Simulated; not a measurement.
A set of 12 reactions (group exchange), with CCSD(T)/CBS values in kJ/mol:

```tsv
reaction	ΔE
`C[O][SnH2][SeH]` + CH₄ → `[CH3][SnH2][SeH]` + CH₃OH	41.6
`[CH3][AlH][SiH2][SbH2]` + `CB(F)F` → `FB(F)[CH2][SbH2]` + `[CH3][AlH][SiH3]`	72.4
`S[SiH]1C[SiH2]C1` + CH₄ → `C[SiH]1C[SiH2]C1` + H₂S	68.7
`[CH3][Y]([CH3])[OH]` + CH₄ → `[CH3][Y]([CH3])[CH3]` + H₂O	205.9
`FC1([SiH3])BO1` + CH₄ → `CC1([SiH3])BO1` + H–F	-39.9
`COC(C)(O)F` + `S[CH2][GaH2]` → `[CH3][GaH][CH2]S` + `CC(O)(O)F`	-88.7
`C#C[SiH2][Te]C` + `CC=S` → `C[Te]C(C)=S` + `C#C[SiH3]`	53.8
`N[Si](N)(O)[SiH3]` + `C=C` → `C=C[Si](N)(O)[SiH3]` + NH₃	61.0
`O[B](O)[SbH2]` + CH₃OH → `[OH][SbH2]` + `CB(O)O`	-99.4
`CNC[AsH2]` + `C[SiH3]` → `[SiH3]CC[AsH2]` + CH₃NH₂	-16.7
`OBCBr` + SiH₄ → `[SiH3]BCBr` + H₂O	141.9
`CB(N)CCl` + SiH₄ → `CB([SiH3])CCl` + NH₃	148.2
```

Calculated with an electronic-structure code (gas phase, PBE0-D4/def2-TZVP geometries, no zero-point term in ΔE). CCSD(T)/CBS is the MP2 limit (def2-TZVPP, def2-QZVPP) plus CCSD(T) − MP2 in def2-TZVPP, frozen cores. This one scheme is used for every species. Functionals use def2-TZVPP. B3LYP here is the variant with VWN-RPA as its local correlation; programs differ in this. def2 core potentials past Kr. For As, Br, Ga, Sb, Se, Sn, Te, Y outer-core shells are correlated without core-valence functions, which leaves a few kJ/mol of doubt a bond. Scalar relativity is left out up to krypton. One conformer a species, not always the lowest. Close contacts that the SMILES don't draw, and that count in the energies: Ga···S 2.62 Å in `S[CH2][GaH2]`; S···Ga 2.67 Å in `[CH3][GaH][CH2]S`.

(1) Give the mean, mean absolute and largest difference (level minus CCSD(T)/CBS, kJ/mol) for: PBE-D4, r2SCAN-D4, PBE0-D4, ωB97X-V, ωB97M-V, B2PLYP, PBE, r2SCAN, PBE0, B3LYP, MP2/def2-TZVPP, HF/def2-QZVPP, MP2/CBS(def2), CCSD/CBS(def2). (Estimate.)

The largest T1 diagnostic in the set is 0.016, for `CC=S` (customary mark 0.02).

CCSD(T)/CBS is a level of theory with its own doubt, and the functionals carry their triple-zeta basis error, so these figures describe this set and don't rank the functionals.

Results:

(1) The calculation gave: 
| level | mean | mean absolute | largest |
| --- | --- | --- | --- |
| PBE-D4 | 0.5 | 7.4 | 15.4 |
| r2SCAN-D4 | 3.3 | 5.4 | 18.0 |
| PBE0-D4 | 1.5 | 5.3 | 10.1 |
| ωB97X-V | 4.9 | 6.3 | 17.7 |
| ωB97M-V | 4.3 | 4.8 | 15.0 |
| B2PLYP | 4.6 | 6.7 | 17.5 |
| PBE | 1.6 | 6.0 | 20.7 |
| r2SCAN | 3.6 | 5.5 | 19.5 |
| PBE0 | 2.4 | 4.5 | 14.0 |
| B3LYP | 6.3 | 8.4 | 25.4 |
| MP2/def2-TZVPP | -0.3 | 3.6 | -6.7 |
| HF/def2-QZVPP | 11.5 | 16.9 | 44.3 |
| MP2/CBS(def2) | -1.2 | 3.9 | -10.3 |
| CCSD/CBS(def2) | 1.1 | 2.5 | 7.8 |

Wall-clock times of runs on species here (2 to 15 atoms): PBE-D4/def2-TZVPP single point (41 runs), 0.2 to 5.5 s each on 2 to 4 threads, plus one NVIDIA H100 GPU for 3 of the runs; wB97X-V/def2-TZVPP single point (41 runs), 0.4 to 18 s each on 2 to 4 threads, plus one NVIDIA H100 GPU for 3 of the runs; MP2/def2-QZVPP single point (31 runs), 2.9 to 52 s each on 2 to 4 threads, plus one NVIDIA H100 GPU for 4 of the runs; PBE0-D4/def2-TZVP vibrational analysis (29 runs), 0.8 s to 7.6 min each on 2 to 4 threads. They ran on various AMD EPYC, Arm Neoverse and Intel Xeon processors (where recorded). Some hosts and some GPUs were shared with other jobs. The program was a development build.
